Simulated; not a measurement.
Results of a calculation; reference values are marked as such.
All-electron atom: Pu+ in [Rn] 5f6 7s1. Level of theory: Dirac Kohn-Sham, PBE, spin-unpolarised, spherical densities, point nucleus; open shells fill j = l - 1/2 first (a radial shooting solver on a logarithmic mesh with Libxc functionals).

Normalised radial functions P(r) = r R(r) (large component), r in bohr:

```
   r/bohr * 6p1/2 (the largest magnitude, 0.918, reaches the edge; | marks zero)
 0.001622                             |*
 0.002621                             |*
 0.004235                             |*
  0.00679                             | *
  0.01097                             |   *
  0.01773                             |    *
  0.02866                             |    *
  0.04595                             |*
  0.07425                       *     |
     0.12                        *    |
   0.1924                             |      *
   0.3109                             |    *
   0.5024               *             |
    0.812                             | *
    1.302                             |                          *
    2.104                             |                 *
      3.4                             |   *
    5.451                             *
    8.809                             *
```

6p1/2: eigenvalue -35.836 eV, 4 radial nodes at r = 0.0504, 0.149, 0.347, 0.783 bohr, <r> = 1.60 bohr, 90 % of the charge inside 2.31 bohr.

Run time: the calculation behind this needed 0.24 s of wall time on one thread (processor not recorded).
